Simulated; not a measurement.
The cluster C₈S⁺. The state is a doublet with charge 1. Geometry PBE0-D4/def2-SVP.

```xyz
9

S     3.174   -3.479    2.581
C    -3.075    3.360   -2.507
C     0.753   -0.821    0.615
C    -2.293    2.509   -1.867
C    -1.539    1.686   -1.252
C    -0.767    0.843   -0.623
C    -0.022    0.027   -0.015
C     1.497   -1.637    1.219
C     2.272   -2.488    1.848
```

HSE06 is defined as in plane-wave codes, on full-range PBE exchange. At HF/def2-TZVP the charge 1 doublet is spin-contaminated (final ⟨S²⟩ up to 3.12, 0.75 for a pure state). At LDA (SPW92)/def2-TZVP the gap within one spin of the charge 1 doublet nearly closes, so an electron or hole may be smeared out by delocalisation error. The structure comes from a short search, and lower isomers may exist.

(1) Estimate the α-spin orbital energies around the gap (eV) with HF/def2-TZVP, LDA (SPW92)/def2-TZVP, PBE-D4/def2-SVP, PBE-D4/def2-TZVP, HSE06-D4/def2-TZVP.

Answers

(1) 
```
orbital  HF/def2-TZVP  LDA (SPW92)/def2-TZVP  PBE-D4/def2-SVP  PBE-D4/def2-TZVP  HSE06-D4/def2-TZVP
 HOMO−5        -17.99                 -13.81           -13.67            -13.62              -14.55
 HOMO−4        -17.62                 -13.79           -13.65            -13.59              -14.29
 HOMO−3        -16.64                 -12.37           -12.22            -12.18              -12.88
 HOMO−2        -16.24                 -12.34           -12.20            -12.14              -12.72
 HOMO−1        -15.61                 -11.40           -11.32            -11.37              -12.58
   HOMO        -13.73                 -10.57           -10.47            -10.43              -10.96
   LUMO         -4.35                 -10.57           -10.36            -10.33              -10.10
 LUMO+1         -3.96                  -8.73            -8.58             -8.56               -8.38
 LUMO+2         -2.96                  -8.73            -8.51             -8.49               -8.02
 LUMO+3         -0.61                  -6.18            -5.96             -5.98               -5.44
 LUMO+4         -0.30                  -6.17            -5.90             -5.92               -5.16
 LUMO+5          0.42                  -3.83            -3.17             -3.69               -2.94
 β HOMO        -15.10                 -11.19           -11.12            -11.18              -12.32
 β LUMO         -5.62                 -10.45           -10.26            -10.23               -9.96
```

Timing: 5 timed runs behind this (inputs of 9 atoms) needed 9.5 to 58 s of wall time each (median 30 s), on 4 threads of Arm Neoverse V2. Among them: PBE-D4/def2-SVP single point, 9.5 s; PBE-D4/def2-TZVP single point, 58 s. Launch command: `dft run in.yaml --threads 4 --pin off --events-out ev --progress --plain --max-ram 4787MiB`. The times give a sense of scale, and aren't a controlled comparison. The hosts were shared with other jobs. The program was a development build.
